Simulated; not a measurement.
Species: HBOCl, charge 0, doublet. HBOCl (SMILES [B](Cl)O, doublet).
B3LYP-D3(BJ)/def2-TZVP minimum from the program:
```xyz
4

B      0.3498     0.7281    -0.1869
Cl    -0.9102    -0.5041    -0.2177
O      1.5073     0.6385     0.4599
H      1.6657    -0.1798     0.9565
```
Charge 0, spin multiplicity 2.

Atomisation energy term by term, kcal/mol (programs: the program). Open shells are spin-unrestricted; no spin-orbit coupling. Correlated methods leave the cores frozen. Rows without X2C or -DK are non-relativistic. CBS(X,Y): correlation extrapolated as X^-3, Hartree-Fock from the larger set (Q,5: extrapolated as (X+1)exp(-9√X)). A bracket is a step between two methods taken in the basis named. 'core' is core correlation in cc-pwCVTZ (1s frozen past Ne), 'X2C' scalar relativity in cc-pVTZ-DK, both at CCSD(T). For partners of very few electrons the exact lower level stands in for a higher one.

```
term                                                basis  kcal/mol
-----------------------  --------------------------------  --------
Hartree-Fock                 CBS(cc-pV(Q+d)Z,cc-pV(5+d)Z)    248.84
CCSD correlation             CBS(cc-pV(Q+d)Z,cc-pV(5+d)Z)     82.02
(T)                          CBS(cc-pV(Q+d)Z,cc-pV(5+d)Z)      8.03
CCSDT(Q) - CCSD(T)                            cc-pV(D+d)Z      0.53
core correlation                                cc-pwCVTZ      1.61
scalar relativity                         X2C, cc-pVTZ-DK     -0.53
minus zero-point energy  B3LYP-D3(BJ)/def2-TZVP, harmonic    -11.01
sum: D0                                                       329.5
```
